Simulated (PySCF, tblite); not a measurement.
Isomers of C3H10N2O2Si2. Computed values, GFN2-xTB/tblite, gas phase, harmonic and unscaled. The method is semi-empirical: single wavenumbers can be off by several per cent or more. Modes of hydrogen on silicon can be 10 to 20 % off. One conformer each.

Electronic energies: PBE0/pcSseg-1 single points on the GFN2-xTB geometries (PySCF, gas phase).

```
                        SMILES  electronic energy, lowest = 0 (kJ/mol)
 CO[C@@H](C#N)[Si@H](N)O[SiH3]                                     0.0
     C=N[SiH2][Si@H](OC)C(N)=O                                   102.4
N[Si@@H]1CO[C@@H](C=O)[SiH2]N1                                    29.6
```

Q: How do GFN2-xTB zero-point energies change the relative energies?

A: 
```
                        SMILES  ZPE (kJ/mol)  of it from modes above 1550 cm⁻¹  electronic (kJ/mol)  with ZPE, lowest = 0 (kJ/mol)  lowest mode (cm⁻¹)  rings
 CO[C@@H](C#N)[Si@H](N)O[SiH3]         338.5                             180.4                  0.0                            0.0                  25      0
N[Si@@H]1CO[C@@H](C=O)[SiH2]N1         348.2                             182.2                 29.6                           39.3                  24      1
     C=N[SiH2][Si@H](OC)C(N)=O         342.8                             189.5                102.4                          106.7                  25      0
```

The zero-point energies span 9.7 kJ/mol, from `CO[C@@H](C#N)[Si@H](N)O[SiH3]` to `N[Si@@H]1CO[C@@H](C=O)[SiH2]N1`. The order is unchanged.

Q: And how do the electronic energies of GFN2-xTB itself compare?

A: `CO[C@@H](C#N)[Si@H](N)O[SiH3]` 0.0; `N[Si@@H]1CO[C@@H](C=O)[SiH2]N1` 127.8; `C=N[SiH2][Si@H](OC)C(N)=O` 171.5 kJ/mol, lowest = 0. Against the energies above, taken from the same isomer `CO[C@@H](C#N)[Si@H](N)O[SiH3]`, the largest difference is 98.2 kJ/mol.

Wall times with 19 atoms in the input: PBE0/pcSseg-1 NMR shielding in PySCF (3 runs), 68 s to 1.9 min each. They ran on one thread of Arm Neoverse N1 or Arm Neoverse V1. The times give a sense of scale. The hosts were shared with other jobs, which can slow a run.
